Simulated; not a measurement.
```yaml
crystal:
  periodic: [false, false, false]
  atoms:
    - {symbol: W, position_ang: [1.350662, -0.824109, -0.214747]}
    - {symbol: W, position_ang: [0.816077, 1.945184, -0.755799]}
    - {symbol: W, position_ang: [-1.460696, 0.561845, 0.316657]}
    - {symbol: O, position_ang: [2.978073, -1.275141, 0.739408]}
    - {symbol: O, position_ang: [-0.454629, -1.083662, 0.421097]}
    - {symbol: O, position_ang: [-1.631912, 1.038790, 1.963643]}
    - {symbol: O, position_ang: [-0.992895, 2.304235, -0.574949]}
    - {symbol: O, position_ang: [-2.945460, -0.612646, -0.158537]}
    - {symbol: O, position_ang: [1.815686, -2.080329, 1.204906]}
    - {symbol: O, position_ang: [1.373349, -1.654992, -1.724212]}
    - {symbol: O, position_ang: [-3.176009, 0.803314, -0.556099]}
    - {symbol: O, position_ang: [2.327753, 0.877520, -0.661379]}
basis:
  gaussian: {orbitals: def2-TZVPD}
magnetization: {spin_polarized: true, initial_magnetization: 2}
hamiltonian: {xc: pbe0, dispersion: d4}
scf: {omitted_lower_state_checks: [starts]}
output: {orbitals: {seedname: orbitals}}
```

```sh
$ dft run in.yaml --threads 4 --pin off --events-out ev --progress --plain --max-ram 6963MiB
```

(1) Does this run fit into the memory that it is given?

Answers

(1) No. It has 489 basis functions, and the program plans for 8 GiB where 7 GiB are given.

The PBE0-D4/def2-TZVPD single point behind this (12 atoms in its input) lasted 22 s of wall time on 4 threads of Arm Neoverse N1. The host was shared, so the time is rough. The program was a development build.
